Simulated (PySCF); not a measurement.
Stepwise substitution at one centre (Al CH3-NH2). All species are isolated molecules in the gas phase. Strings in code marks are SMILES.

The brightest of the four lowest singlets (TDA) from two functionals at the same geometries (B3LYP-D3(BJ)/def2-TZVP), both in PySCF: PBE-D3(BJ)/def2-TZVP and TPSSh-D3(BJ)/def2-TZVP. Excitations are Tamm–Dancoff values on a coarser integration grid. The basis has no diffuse functions, so Rydberg states are missing or too high. The brightest state is picked separately for each functional and can differ in character between them, so a difference in a row isn't always the shift of one and the same state.

```json
[
 {"species": "0 of 3 CH3 replaced by NH2", "PBE-D3(BJ)/def2-TZVP (eV)": "6.10", "TPSSh-D3(BJ)/def2-TZVP (eV)": "6.63"},
 {"species": "1 of 3 CH3 replaced by NH2 (`[CH3][Al]([CH3])[NH2]`)", "PBE-D3(BJ)/def2-TZVP (eV)": "6.14", "TPSSh-D3(BJ)/def2-TZVP (eV)": "6.68"},
 {"species": "2 of 3 CH3 replaced by NH2", "PBE-D3(BJ)/def2-TZVP (eV)": "6.23", "TPSSh-D3(BJ)/def2-TZVP (eV)": "6.26"},
 {"species": "3 of 3 CH3 replaced by NH2", "PBE-D3(BJ)/def2-TZVP (eV)": "5.75", "TPSSh-D3(BJ)/def2-TZVP (eV)": "6.39"}
]
```

Over these rows, which are the whole series, with no instability flagged (it was tested for open shells, ions and some series alone), PBE minus TPSSh-D3(BJ): mean -0.43 eV, from -0.63 eV to -0.03 eV.
